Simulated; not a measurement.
Reactions of CH₆O₃Zr (`[CH3][Zr]([OH])([OH])[OH]`).

Isolated molecules relaxed with PBE0-D4/def2-TZVP; ΔE leaves out vibrations. CBS: MP2 limit from def2 TZ/QZ plus the TZ coupled-cluster correction, frozen cores. This one scheme is used for every species. def2 core potentials past Kr. For Br, Ga, Hf, Se, Zr outer-core shells are correlated without core-valence functions, which leaves a few kJ/mol of doubt a bond. Scalar relativity is left out up to krypton. Each species was taken in one conformer, which may not be the lowest.

(1) Order these by ΔE at CCSD(T)/CBS, lowest first. (Best estimate.)
A. `[CH3][Zr]([OH])([OH])[OH]` + `C#[C][AlH][OH]` → `C#[C][Zr]([OH])([OH])[OH]` + `[CH3][AlH][OH]`
B. `[CH3][Zr]([OH])([OH])[OH]` + `[F][Ga]([F])[Br]` → `[OH][Zr]([OH])([OH])[Br]` + `[CH3][Ga]([F])[F]`
C. `[CH3][Zr]([OH])([OH])[OH]` + `C[N](C)[Hf]([Cl])([N](C)C)[N](C)C` → `C[N](C)[Zr]([CH3])([OH])[OH]` + `C[N](C)[Hf]([OH])([Cl])[N](C)C`
D. `[CH3][Zr]([OH])([OH])[OH]` + HBr → `[OH][Zr]([OH])([OH])[Br]` + CH₄
E. `[CH3][Zr]([OH])([OH])[OH]` + `FCS` → `[OH][Zr]([OH])([OH])[SH]` + `CCF`
F. `[CH3][Zr]([OH])([OH])[OH]` + `C[Se][SiH](F)Cl` → `C[Se][Zr]([OH])([OH])[OH]` + `C[SiH](F)Cl`
G. `[CH3][Zr]([OH])([OH])[OH]` + CH₃NH₂ → `C[NH][Zr]([OH])([OH])[OH]` + CH₄

Largest T1 diagnostic: 0.017, for `C#[C][Zr]([OH])([OH])[OH]`.

Answers

(1) D (-218.8 kJ/mol), E (-154.0 kJ/mol), B (-113.5 kJ/mol), G (-102.3 kJ/mol), F (-87.2 kJ/mol), A (-10.3 kJ/mol), C (+5.0 kJ/mol).

Wall-clock times of runs on species here: PBE0-D4/def2-TZVP vibrational analysis (17 runs), 1.7 s to 5.1 min each. They ran on 2 to 8 threads of various AMD EPYC, Arm Neoverse and Intel Xeon processors (where recorded), plus one NVIDIA H100 GPU for one of the runs. Some shared hosts and GPUs; development build.
